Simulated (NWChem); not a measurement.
C$_{3}$H$_{4}$O$_{3}$; SMILES CC1OC(=O)O1

```xyz
10

C     -0.4964     2.0071     0.0000
C      0.4532     0.8540     0.0000
O      0.2034    -0.1247     1.0098
C     -0.0111    -1.0102     0.0000
O     -0.2840    -2.1549     0.0000
O      0.2034    -0.1247    -1.0098
H     -0.3287     2.6271    -0.8923
H     -1.5341     1.6459     0.0000
H     -0.3287     2.6271     0.8923
H      1.5142     1.1535     0.0000
```
Atoms are numbered in this order, from 1.

Computed with NWChem. Pople sets run with spherical d functions. Structure relaxed at the PBE0/def2-SVP level. GIAO values for the isolated, static molecule; σ is the absolute isotropic shielding, δ = σ(reference) − σ with the isolated reference molecule computed at the same levels (13C: tetramethylsilane, 1H: tetramethylsilane, 17O: water).

For level B3LYP/6-31G*:

| Quantity | Result |
|---|---|
| δ C1 (ppm) | 19.4 |
| δ C2 (ppm) | 89.2 |
| δ O3 (ppm) | 208.2 |
| δ C4 (ppm) | 133.7 |
| δ O5 (ppm) | 260.3 |

Task: How do the values read with level B3LYP/6-311G** instead?

Result: The δ C1 (ppm) comes out as 21.5, the δ C2 (ppm) is 96.2 and the δ O3 (ppm) comes out as 256.4. The δ C4 (ppm) is 148.6 and the δ O5 (ppm) is 315.3.
